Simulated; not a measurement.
Basis sets compared for SiH2Me(tBu) (C₅H₁₄Si). The state is a singlet with charge 0. Geometry PBE-D4/def2-SVP. The program on 4 threads of Arm Neoverse V1 on a shared host; times are rough, and most runs start from earlier orbitals.

```xyz
20

C     1.716   -0.268    1.879
C    -0.420    0.084   -0.444
C    -0.914   -0.578   -1.744
C     0.127    1.491   -0.749
C    -1.579    0.177    0.567
Si    0.984   -1.003    0.295
H     0.428   -2.377    0.585
H     2.074   -1.156   -0.740
H     2.170    0.725    1.686
H     2.507   -0.929    2.287
H     0.939   -0.146    2.661
H    -1.734    0.022   -2.200
H    -0.104   -0.660   -2.500
H    -1.311   -1.599   -1.564
H     0.973    1.460   -1.467
H     0.481    2.008    0.168
H    -0.666    2.128   -1.199
H    -1.265    0.654    1.519
H    -1.996   -0.823    0.811
H    -2.410    0.790    0.151
```

Another isomer (singlet) lies 0.90 eV lower at PBE0-D4/def2-TZVP; other spin states weren't run for this one.

Binding counts from free atoms (C triplet, Si triplet, H doublet) in the same basis, without a counterpoise term.

```tsv
level	functions	energy (Eh)	HOMO (eV)	LUMO (eV)	binding per atom (eV)	wall time
PBE-D4/def2-SVP	158	-487.7964	-6.38	0.51	3.99	1.8 s
PBE0-D4/def2-SVP	158	-487.8746	-7.62	1.34	3.97	2.4 s
```

(1) Estimate the rows for PBE-D4/def2-TZVP (with forces), PBE0-D4/def2-TZVP.

Results:

(1) 
| level | functions | energy (Eh) | HOMO (eV) | LUMO (eV) | binding per atom (eV) | wall time |
| --- | --- | --- | --- | --- | --- | --- |
| PBE-D4/def2-TZVP (with forces) | 276 | -488.1136 | -6.43 | 0.05 | 3.97 | 4.3 s |
| PBE0-D4/def2-TZVP | 276 | -488.1839 | -7.63 | 0.84 | 3.94 | 6 s |
